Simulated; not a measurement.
Ideal-gas functions of BrGeH$_{3}$O, SMILES `[OH][GeH2][Br]` at 600 K and 1 bar, from a frequency run at PBE0-D4/def2-TZVP.

Molar mass 171.54 g/mol, point group C1 (symmetry number 1), electronic degeneracy 1, moments of inertia 41.109, 268.194, 301.507 u Å². Harmonic wavenumbers (cm⁻¹, unscaled): 157, 239, 308, 517, 649, 723, 783, 854, 945, 2166, 2214, 3891.

Use S(trans) = R[1.5 ln M + 2.5 ln T − 1.1517]; rotational temperatures θ = 24.2544 K / I; S(rot) = R[ln(√π/σ · √(T³/θAθBθC)) + 1.5]; for each mode x = 1.438777 ν̃/T, S = R[x/(eˣ − 1) − ln(1 − e⁻ˣ)] and H = RT x/(eˣ − 1); 1 cm⁻¹ = 0.0119627 kJ/mol; R = 8.31446 J/(mol·K).

Task: By hand: the entropy, in J/(mol·K).

Result: Translation 187.6. Rotation: θ = 0.59, 0.0904, 0.0804 K, giving 119.7. Vibration, mode by mode: 16.49, 13.06, 11.02, 7.04, 5.43, 4.71, 4.20, 3.67, 3.09, 0.29, 0.26, 0.01, in all 69.3. Electronic 0.0. Sum 376.6 J/(mol·K).

Task: By hand: H − E and G − E in kJ/mol, counted from the electronic energy.

Result: Zero-point energy ½ × 13446 × 0.0119627 = 80.4; thermal vibration 22.4; translation, rotation and pV give 4 RT = 20.0. H − E = 122.8 kJ/mol, and G − E = 122.8 − 600 × 376.6/1000 = -103.2 kJ/mol.

Vibration gives 18 % of the entropy. The sum counts one conformer and one mirror image; others add a mixing term.

Wall times of runs on this molecule (6 atoms): PBE0-D4/def2-TZVP relaxation, 9 s; PBE0-D4/def2-TZVP vibrational analysis, 38 s. They ran on 2 threads of AMD EPYC 9B45. The hosts were shared, and the program was a development build.
